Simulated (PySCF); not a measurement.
`[PH3]->[Pt+]1234([Cl])<-[cH]5[cH]->1[cH]->2[cH-]->3[cH]->45`, C5H8ClPPt: shieldings with and without spin–orbit coupling

Bonds: Pt1-C2, Pt1-C3, Pt1-C4, Pt1-C5, Pt1-C6, Pt1-Cl12, Pt1-P13, C2-C3, C2-C6, C3-C4, C4-C5, C5-C6. C2 carries H7; C3 carries H8; C4 carries H9; C5 carries H10; C6 carries H11; P13 carries H14, H15, H16.

[PySCF 2.14 with density-fitted X2C routines: GIAO shieldings; PBE0/pcSseg-1 (x2c-TZVPall-2c with s functions decontracted on Pt, pcSseg-1 with s functions decontracted on P, pcSseg-1 with s functions decontracted on Cl), no solvent, finite nuclei, structure from PBE0-D3(BJ)/def2-SVP]

Equivalent atoms are averaged.

Isotropic shieldings, SFX2C-1e:
```tsv
atoms	σ (ppm)
Pt1	2997
Cl12	1267.9
P13	437.9
C2/C3/C4/C5/C6	79.1
H7/H8/H9/H10/H11	25.47
H14/H15/H16	26.58
```

Q: Give the shieldings of the two-component calculation and the changes.

A: 
```
           atoms  place against the nearest atom past Zn  spin change  σ, full (ppm)
             Pt1                                  itself        +4248           7245
            Cl12                                  bonded         +0.8         1268.7
             P13                                  bonded        +82.5          520.4
  C2/C3/C4/C5/C6                                  bonded         +1.1           80.2
H7/H8/H9/H10/H11                            2 bonds away        -0.04          25.44
     H14/H15/H16                            2 bonds away        +0.09          26.67
```

Spin change: spin–orbit X2C less spin-free X2C; at a heavy nucleus it also holds the spin-dependent field terms, which shield all compounds of the element alike (a few ppm at F already). Among H and C the largest spin change is at C2/C3/C4/C5/C6 (bonded): shielded by 1.1 ppm, so its chemical shift falls against a spin-free estimate.

Q: How much does spin–orbit coupling lower the total energy, and what happens to the HOMO–LUMO gap?

A: With screened-nuclear spin–orbit coupling the energy falls by 468.3 eV, nearly all of it in the cores of the heavy atoms; the gap goes from 3.94 to 3.92 eV.

Cost: of two timed runs behind this (inputs of 16 atoms), the shorter took 3.1 min of wall time and the longer 12 min, on one thread of Intel Xeon Platinum 8581C. The hosts were shared with other jobs.
